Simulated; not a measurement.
Values are calculated unless marked as measured or tabulated.
All-electron atom: Pu2+ in [Hg] 5f6 6p4 7s2 (not the ground configuration). Level of theory: scalar-relativistic Kohn-Sham, PBE, spin-polarised, spherical densities, finite nucleus; open shells are filled with parallel spins first (spin-orbit coupling, left out, can overturn this in heavy ions); Fermi nuclear charge, rms radius 5.8948 fm (a radial shooting solver on a logarithmic mesh with Libxc functionals). Some entries of the table are withheld. Estimate them.

orbital,occ.,eigenvalue (hartree),r(max) (bohr)
1s up,1,-4490.630,0.007817
1s down,1,-4490.627,0.007817
2s up,1,-847.2807,0.04673
2s down,1,-847.2788,0.04673
2p up,3,-699.2231,0.04016
2p down,3,-699.2202,0.04016
3s up,1,-215.9704,0.1324
3s down,1,-215.9460,0.1324
3p up,3,-175.0608,0.1357
3p down,3,-175.0351,0.1357
3d up,5,-140.6007,0.1110
3d down,5,-140.5804,0.1110
4s up,1,-56.25604,0.2945
4s down,1,-56.23842,0.2945
4p up,3,-42.89446,0.3157
4p down,3,-42.87925,0.3157
4d up,5,-29.80936,0.3185
4d down,5,-29.79264,0.3186
4f up,7,-16.09101,0.2755
4f down,7,-16.06598,0.2756
5s up,1,-13.18186,0.6090
5s down,1,-13.10128,0.6082
5p up,3,-9.01884,0.6778
5p down,3,-8.91430,0.6764
5d up,5,-4.73347,0.7642
5d down,5,-4.59988,0.7612
6s up,1,-2.63854,1.290
6s down,1,-2.45235,1.287
6p up,3,-1.61739,1.532
6p down,1,-1.45405,1.544
5f up,6,(1),0.9906
5f down,0,(2),0.9789
6d up,0,-0.67594,2.080
7s up,1,-0.66224,2.959
7s down,1,-0.62730,3.074
6d down,0,-0.58986,2.213
7p up,0,(3),3.719
7p down,0,(4),3.849

Answer. 
(1) 5f up eigenvalue (hartree): -0.89889
(2) 5f down eigenvalue (hartree): -0.73322
(3) 7p up eigenvalue (hartree): -0.44531
(4) 7p down eigenvalue (hartree): -0.42640

The run behind this took 0.35 s of wall time on one thread (processor not recorded).
